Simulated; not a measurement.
# Reading a saddle point

A first-order saddle point of CH5F2NSi, singlet, PBE0-D4/def2-TZVP, with one imaginary mode of 1483i cm⁻¹:

Si1  (-1.070, 0.785, 1.057)
N2  (0.342, -0.200, 0.430)
C3  (0.627, -0.629, -0.936)
H4  (-0.554, -0.717, 1.391)
F5  (-1.986, 0.776, -0.265)
F6  (-0.600, 2.315, 1.189)
H7  (1.172, -0.123, 1.011)
H8  (-0.316, -0.756, -1.466)
H9  (1.215, 0.124, -1.468)
H10  (1.172, -1.575, -0.944)
(Å)

Computed with an electronic-structure code (basis: def2-TZVPP and def2-QZVPP); correlated methods freeze the cores. Extrapolation: Hartree–Fock as exp(−7.88 √X), correlation as X^−2.97.

Problem. Which contacts change along the imaginary mode, and what lies on either side? (Judge from chemistry; the calculation decides.)

Solution. By the calculation: The step is CH₅F₂NSi ([CH3][NH][SiH]([F])[F]) → CH₅N ([CH3][NH2]) + SiF₂ (still joined by a long Si–N bond), with the molecules in contact on both sides. Shortening one way: N2–H4; lengthening the same way: Si1–N2, Si1–H4.
| pair | one side (Å) | saddle (Å) | other side (Å) |
| --- | --- | --- | --- |
| N2–H4 | 2.59 | 1.41 | 1.02 |
| Si1–N2 | 1.68 | 1.83 | 2.08 |
| Si1–H4 | 1.47 | 1.62 | 2.56 |

Problem. Which side is lower, and how far does the saddle lie above each? (An estimate is asked for; the value comes from the calculation.)

Solution. By the calculation: The side with Si1–N2, Si1–H4 short is lower by 1.391 eV; the saddle lies 3.258 eV above it and 1.868 eV above the other (CCSD(T) at an estimated basis limit (MP2 extrapolated from triple and quadruple zeta, plus CCSD(T) − MP2 in triple zeta); electronic energies).

T1 diagnostic: at most 0.014. The restricted Hartree–Fock reference is unstable towards an unrestricted one at one or more of these structures.

Losses and insertions of silylenes and their heavier kin drive the gas-phase chemistry of silicon and germanium vapour deposition.

Labels in which every atom is bracketed show which atoms are joined, not bond orders.

For scale, one of the runs: CCSD(T)/def2-TZVPP, 236 basis functions (an equivalent command: `dft run in.yaml --threads 4`). The run took 35 s on 4 CPU threads (shared host), with 5 GiB of host memory at its peak.
